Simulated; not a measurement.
A set of 12 reactions (ligand exchange), with CCSD(T)/CBS values in kJ/mol:

```csv
reaction,ΔE
`[CH3][Ge]([F])([F])[AlH2]` + `OC=S` → `[AlH2][O]C=S` + `[CH3][GeH]([F])[F]`,-117.4
`O[SiH2][SiH]([SiH3])S` + `O[Si](F)(Cl)Cl` → `O[SiH2]O[Si](F)(Cl)Cl` + `[SiH3][SiH2]S`,-130.1
`[Se]=C[TeH]` + PH₃ → `P[TeH]` + `C=[Se]`,-36.5
`B[SiH2]OC` + HBr → `B[SiH2]Br` + CH₃OH,-8.6
`F[SiH](F)[O][GeH3]` + `[SiH3]S` → `F[SiH](F)S[SiH3]` + `[OH][GeH3]`,75.6
`F[Si](F)(Cl)[SiH2]Cl` + `NC[SiH3]` → `[SiH3]CN[SiH2]Cl` + `F[SiH](F)Cl`,-83.0
`[NH2][Al]([SiH3])[CH2][SiH3]` + `CCBO` → `CCBO[SiH3]` + `[NH2][AlH][CH2][SiH3]`,-75.2
`N[SiH](F)CO` + `N[SiH](N)O` → `N[Si@H](O)N[Si@@H](N)F` + CH₃OH,-97.5
`OC[CH2][GeH3]` + `O[SiH2]O` → `O[SiH2][O][GeH3]` + `CCO`,-50.5
`C[Si](N)(O)F` + H–F → `N[Si](O)(F)F` + CH₄,-154.3
`[F][AlH][NH][SiH3]` + HBr → `[F][AlH][Br]` + `N[SiH3]`,-55.4
`OBBS` + `OBF` → `OBOBF` + `BS`,-133.1
```

Calculated with an electronic-structure code (gas phase, PBE0-D4/def2-TZVP geometries, no zero-point term in ΔE). CCSD(T)/CBS adds triple-zeta CCSD(T) − MP2 to the extrapolated MP2 energy (def2 sets, frozen cores). This one scheme is used for every species. Functionals use def2-TZVPP. B3LYP here is the variant with VWN-RPA as its local correlation; programs differ in this. Elements past krypton have def2 core potentials. For Br, Ge, Se, Te outer-core shells are correlated without core-valence functions, which leaves a few kJ/mol of doubt a bond. Scalar relativity is left out up to krypton. One conformer a species, not always the lowest.

(1) Give the mean, mean absolute and largest difference (level minus CCSD(T)/CBS, kJ/mol) for: PBE-D4, r2SCAN-D4, B3LYP-D4, ωB97X-V, r2SCAN, B3LYP, HF/def2-TZVPP, MP2/def2-TZVPP, SCS-MP2/def2-TZVPP, CCSD(T)/def2-TZVPP, MP2/def2-QZVPP, SCS-MP2/def2-QZVPP, HF/CBS(def2), MP2/CBS(def2). (Best estimate.)

The largest T1 diagnostic in the set is 0.018, for `[AlH2][O]C=S` (customary mark 0.02).

CCSD(T)/CBS is a level of theory with its own doubt, and the functionals carry their triple-zeta basis error, so these figures describe this set and don't rank the functionals.

## Answers

(1) The program gave:
```tsv
level	mean	mean absolute	largest
PBE-D4	10.0	13.8	28.1
r2SCAN-D4	1.4	4.8	12.1
B3LYP-D4	0.7	3.5	-8.7
ωB97X-V	0.4	2.5	-6.5
r2SCAN	1.3	4.7	11.8
B3LYP	0.1	4.4	-10.1
HF/def2-TZVPP	-13.3	18.4	-31.4
MP2/def2-TZVPP	-2.4	4.7	-10.3
SCS-MP2/def2-TZVPP	-3.7	7.1	-11.8
CCSD(T)/def2-TZVPP	0.5	2.8	5.3
MP2/def2-QZVPP	-3.0	4.3	-9.8
SCS-MP2/def2-QZVPP	-4.3	6.3	-13.5
HF/CBS(def2)	-14.3	19.9	-35.1
MP2/CBS(def2)	-3.0	4.5	-9.0
```

Wall-clock times of runs on species here (2 to 15 atoms): PBE-D4/def2-TZVPP single point (46 runs), 0.2 to 6.5 s each on 2 to 4 threads, plus one NVIDIA H100 GPU for 3 of the runs; r2SCAN-D4/def2-TZVPP single point (46 runs), 0.5 to 8.6 s each on 2 to 4 threads, plus one NVIDIA H100 GPU for 3 of the runs; PBE0-D4/def2-TZVP relaxation (46 runs), 0.76 s to 1.9 min each on 2 to 4 threads, plus one NVIDIA H100 GPU for 3 of the runs; PBE0-D4/def2-TZVP vibrational analysis (39 runs), 1.2 s to 4 min each on 2 to 4 threads. They ran on various AMD EPYC, Arm Neoverse and Intel Xeon processors (where recorded). Some hosts and some GPUs were shared, so the times are rough. The program was a development build.
